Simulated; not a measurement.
Values are calculated unless marked as measured or tabulated.
Exchange energies: the exact (Fock) value of the Kohn-Sham orbitals and density-functional approximations, in hartree. Species: Ru3+ [Kr] 4d5; Rf4+ [Rn] 5f14. Level of theory: non-relativistic Kohn-Sham, PBE, spin-polarised, spherical densities, point nucleus (a radial shooting solver on a logarithmic mesh with Libxc functionals). Every spin shell is full or empty, so the densities are truly spherical. Functionals are evaluated on that one density, not self-consistently.

functional	Ru3+	Rf4+
exact	-128.350	-527.127
LDA	-121.71	-509.42
B88	-128.34	-527.47
RPBE	-128.03	-525.97
WC	-127.13	-524.27
B86b	-128.31	-527.08
EV93	-128.06	-524.20
revTPSS	-127.17	-522.55
SCAN	-128.59	-527.10
Tao-Mo	-127.33	-522.85
TASK	-125.39	-518.62

Run times: of two timed runs behind this, the shorter took 0.32 s of wall time and the longer 0.52 s, on one thread (processor not recorded).
